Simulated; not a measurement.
`[CH3][AlH][SiH2]Cl` → `[CH3][AlH][Cl]` + `[SiH2]`  (silylene formation by 1,1-elimination)

Computed with an electronic-structure code on PBE0-D4/def2-TZVP structures; ΔE is electronic, products minus reactants. CCSD(T)/CBS is the MP2 limit (def2-TZVPP, def2-QZVPP) plus CCSD(T) − MP2 in def2-TZVPP, frozen cores. This one scheme is used for every species. Each species was taken in one conformer, which may not be the lowest.

`[CH3][AlH][SiH2]Cl`:

Z-matrix (Å, degrees):
```
C
Al 1 1.947
H 1 1.092 2 112.7
H 1 1.096 2 110.4 3 -121.0
H 1 1.095 2 110.7 3 121.5
Si 2 2.466 1 120.3 3 2.3
H 2 1.592 1 121.4 3 -177.9
Cl 6 2.081 2 109.2 1 -1.0
H 6 1.491 2 114.0 1 -119.9
H 6 1.491 2 113.9 1 117.8
```

`[CH3][AlH][Cl]`:

Z-matrix (Å, degrees):
```
C
Al 1 1.938
H 1 1.091 2 112.6
H 1 1.095 2 110.5 3 121.1
H 1 1.095 2 110.6 3 -121.2
Cl 2 2.105 1 119.4 3 0.3
H 2 1.579 1 124.6 3 -179.6
```

`[SiH2]`:

Z-matrix (Å, degrees):
```
Si
H 1 1.525
H 1 1.525 2 91.2
```

| species | CCSD(T)/CBS(def2) energy (Eh) |
| --- | --- |
| `[CH3][AlH][SiH2]Cl` | -1032.57399 |
| `[CH3][AlH][Cl]` | -742.32416 |
| `[SiH2]` | -290.19011 |

(1) Work out ΔE.

Largest T1 diagnostic among the species: 0.014.

Results:

(1) ΔE = (-742.32416) + (-290.19011) − (-1032.57399) = 0.05972 Eh = +156.8 kJ/mol.

From PBE to PBE0 (25 % exact exchange), in def2-TZVPP and without D4, ΔE moves by +4.5 kJ/mol. At CCSD(T), def2-SVP lies −27.8 kJ/mol from the extrapolated value and def2-TZVPP −7.8 kJ/mol.

Wall times of runs on species here (3 to 10 atoms): CCSD(T)/def2-SVP single point (3 runs), 0.15 to 8.5 s each; PBE0-D4/def2-TZVPP single point (3 runs), 0.25 to 9.6 s each; CCSD(T)/def2-TZVPP single point (3 runs), 0.35 s to 9.3 min each; PBE0-D4/def2-TZVP vibrational analysis (3 runs), 0.9 s to 5.8 min each. They ran on 2 threads of AMD EPYC (where recorded). Some hosts were shared with other jobs. The program was a development build.
